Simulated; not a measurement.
Neutral oganesson, configuration [Rn] 5f14 6d10 7s2 7p6 (a chosen configuration; the ground configuration is not known). Calculated with a radial shooting solver on a logarithmic mesh with Libxc functionals: scalar-relativistic Kohn-Sham, RPBE, spin-polarised, spherical densities, point nucleus.

Radial electron density D(r) = 4 pi r^2 rho(r):

r (bohr)   D(r) (e/bohr)
0.0005003          58.17
0.0006835          76.15
0.0009413          98.57
0.001286           123.8
0.001757           150.5
0.002419           175.7
0.003305           192.7
0.004552           196.2
0.006219           183.8
0.008564           163.4
0.0117             157.0
0.01598            184.4
0.02201            234.7
0.03007            251.1
0.04141            213.1
0.05657            204.3
0.07791            250.1
0.1064             220.1
0.1454             175.8
0.2002             199.9
0.2736             129.7
0.3767             85.04
0.5147             82.70
0.7088             47.46
0.9683             28.48
1.323              15.88
1.822              7.639
2.489              3.886
3.427              1.482
4.682             0.3247
6.448            0.03333
8.809           0.001222

D(r) has 5 maxima, at r = 0.00414, 0.0280, 0.0837, 0.195, 0.446 bohr, and minima at 0.0108, 0.0502, 0.142, 0.368 bohr, inside which lie 1.75, 10.31, 30.19, 62.96 electrons.

The calculation behind this took 0.47 s of wall time on one thread (processor not recorded).
